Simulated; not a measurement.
Valence configurations of No I (all share [Rn]). Method: non-relativistic Kohn-Sham, SCAN, spin-polarised, spherical densities, point nucleus; open shells are filled with parallel spins first (spin-orbit coupling, left out, can overturn this in heavy ions); meta-GGA in the generalised Kohn-Sham scheme; relativity is left out, which matters for an element this heavy; computed with a radial shooting solver on a logarithmic mesh with Libxc functionals. Order these by energy: 5f14 6d1 7s1; 5f11 7s2 7p3; 5f12 7s2 7p2; 5f14 6d2; 5f14 6d1 7p1; 5f14 7s2.

Answer. From the lowest, in eV above it: 5f14 7s2 0.000; 5f14 6d1 7s1 0.981; 5f14 6d2 2.865; 5f14 6d1 7p1 3.078; 5f12 7s2 7p2 45.261; 5f11 7s2 7p3 79.682. NIST lists [Rn] 5f14 7s2 as the ground configuration; this level of theory agrees among the configurations tried. The energies are those of spherical high-spin densities, not of single terms. No valid solution was reached for [Rn] 5f13.5 7s2 7p0.5; [Rn] 5f14 6d0.5 7s1.5; [Rn] 5f12 6d2 7s2; [Rn] 5f13 6d1 7s2. Relativity is left out, which favours d and f over s occupation in heavy atoms.

Time and hardware: 10 timed runs behind this (4 unconverged or failed) lasted 0.4 to 4.6 s of wall time each (median 0.98 s), on one thread (processor not recorded).
